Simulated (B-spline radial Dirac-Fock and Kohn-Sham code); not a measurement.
# Magnetic form factor of the 6d shell of Es

System: neutral einsteinium, 1s2 2s2 2p6 3s2 3p6 3d10 4s2 4p6 4d10 4f14 5s2 5p6 5d10 5f11 6s2 6p6 6d2 (an excited configuration).

Calculated with an atomic code on a B-spline grid, using Dirac-Fock densities. ⟨j_K⟩ is the integral of the 6d radial density with the spherical Bessel function j_K(4πsr), s = sin θ/λ.

```
s (Å⁻¹)     ⟨j0⟩     ⟨j2⟩     ⟨j4⟩
      0   1.0000   0.0000   0.0000
   0.09   0.2880   0.1900   0.0528
   0.11   0.1782   0.1858   0.0708
   0.13   0.1049   0.1696   0.0824
   0.15   0.0572   0.1488   0.0878
   0.18   0.0159   0.1172   0.0875
   0.21  -0.0042   0.0895   0.0816
   0.25  -0.0138   0.0602   0.0704
    0.3  -0.0135   0.0342   0.0557
   0.35  -0.0084   0.0174   0.0425
   0.42  -0.0009   0.0044   0.0275
   0.49   0.0038  -0.0010   0.0164
   0.58   0.0057  -0.0020   0.0072
   0.69   0.0045  -0.0001   0.0014
   0.82   0.0018   0.0021  -0.0005
   0.98  -0.0003   0.0027   0.0000
   1.16  -0.0006   0.0018   0.0012
   1.37   0.0002   0.0005   0.0017
```

Radial moments of the shell: ⟨r²⟩ = 26.11, ⟨r⁴⟩ = 1555, ⟨r⁶⟩ = 165300 in powers of bohr.
